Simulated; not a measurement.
System: AlH₄SF, charge 0, singlet. AlH4SF (SMILES S.[F][AlH2]).
B3LYP-D3(BJ)/def2-TZVP minimum from the program:
```xyz
7

Al    -0.4710    -0.6138    -0.8231
H      0.0100    -2.0999    -0.5922
H     -1.9909    -0.1886    -0.8724
F      0.6003     0.3890    -1.6333
S      0.0799     0.3068     1.5228
H      1.4128     0.2585     1.3487
H      0.0104     1.5981     1.1524
```

Atomisation energy term by term, kcal/mol (programs: the program). Open shells are spin-unrestricted; no spin-orbit coupling. Cores are frozen in correlated methods. Rows without X2C or -DK are non-relativistic. CBS(X,Y): correlation extrapolated as X^-3, Hartree-Fock from the larger set. A bracket is a step between two methods taken in the basis named. '+ core + X2C': CCSD(T) terms for core correlation (cc-pwCVTZ, 1s frozen past Ne) and scalar relativity (cc-pVTZ-DK). For partners of very few electrons the exact lower level stands in for a higher one.

| term | basis | kcal/mol |
|---|---|---|
| Hartree-Fock | cc-pV(Q+d)Z | 360.36 |
| CCSD correlation | CBS(cc-pV(T+d)Z,cc-pV(Q+d)Z) | 119.68 |
| (T) | CBS(cc-pV(T+d)Z,cc-pV(Q+d)Z) | 6.20 |
| CCSDT(Q) - CCSD(T) | cc-pV(D+d)Z | 0.43 |
| core correlation | cc-pwCVTZ | -0.25 |
| scalar relativity | X2C, cc-pVTZ-DK | -1.11 |
| sum: De |  | 485.3 |
